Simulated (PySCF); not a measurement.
Al2(mu-NH2)2(H)4 (Al2H8N2), SMILES [NH2][AlH2].[NH2][AlH2] (of the two monomers; the molecule is their bridged dimer), neutral, multiplicity 1. Geometry: B3LYP-D3(BJ)/def2-SVP. The isomer is the one that the SMILES or the coordinates give; other isomers of the formula were not compared.

Method: PySCF with B3LYP-D3(BJ)/def2-SVP.

Harmonic wavenumbers (cm⁻¹): 98, 341, 370, 401, 441, 454, 456, 523, 527, 594, 630, 647, 739, 744, 765, 776, 809, 849, 856, 859, 1551, 1561, 1906, 1908, 1912, 1916, 3496, 3497, 3564, 3565. Rotational constants (GHz): 6.440, 3.605, 2.559; symmetry number 4.

Task: Work out the zero-point energy and the ideal-gas rigid-rotor harmonic-oscillator thermochemistry at 298.15 K and 1 atm.

Result: ZPE = ½ Σ hcν = ½ × 36755 cm⁻¹ = 219.84 kJ/mol. H − E(el) = 240.40 kJ/mol. Entropy in J/(mol K): translation 164.87, rotation 97.65, vibration 55.56, total 318.09. G − E(el) = 145.56 kJ/mol. Cp = 122.74 J/(mol K). Modes under 150 cm⁻¹ make the vibrational entropy uncertain.
